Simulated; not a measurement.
The actinium ion Ac3+, configuration [Rn].

Method: scalar-relativistic Kohn-Sham, PBE, spin-polarised, spherical densities, finite nucleus; Fermi nuclear charge, rms radius 5.6697 fm; computed with a radial shooting solver on a logarithmic mesh with Libxc functionals.

Energy parts (eV):
part                       energy
total                  -699066.04
kinetic                 810606.27
electron-nucleus      -1757847.38
Hartree                 260258.31
exchange-correlation    -12083.23

Orbitals (lengths in bohr, moments of r in powers of bohr; r(max) is where P^2 peaks):
| orbital | occ. | eigenvalue (eV) | r(max) |
|---|---|---|---|
| 1s | 2 | -107011.7 | 0.008618 |
| 2s | 2 | -19775.73 | 0.05080 |
| 2p | 6 | -16620.79 | 0.04303 |
| 3s | 2 | -4948.346 | 0.1435 |
| 3p | 6 | -4064.249 | 0.1455 |
| 3d | 10 | -3255.297 | 0.1188 |
| 4s | 2 | -1246.051 | 0.3204 |
| 4p | 6 | -956.7101 | 0.3409 |
| 4d | 10 | -651.3592 | 0.3445 |
| 4f | 14 | -322.8583 | 0.3020 |
| 5s | 2 | -284.4346 | 0.6741 |
| 5p | 6 | -197.1058 | 0.7485 |
| 5d | 10 | -102.0429 | 0.8565 |
| 6s | 2 | -62.1144 | 1.461 |
| 6p | 6 | -41.2483 | 1.736 |

The highest occupied level is 6p at -41.248 eV. The density falls to 0.001 e/bohr^3 at r = 3.69 bohr. Summed over all electrons, <r^2> = 52.04 bohr^2, which gives a Langevin (diamagnetic) susceptibility term of -41.2 x 10^-6 cm^3/mol.

Timing: the calculation behind this needed 0.29 s of wall time on one thread (processor not recorded).
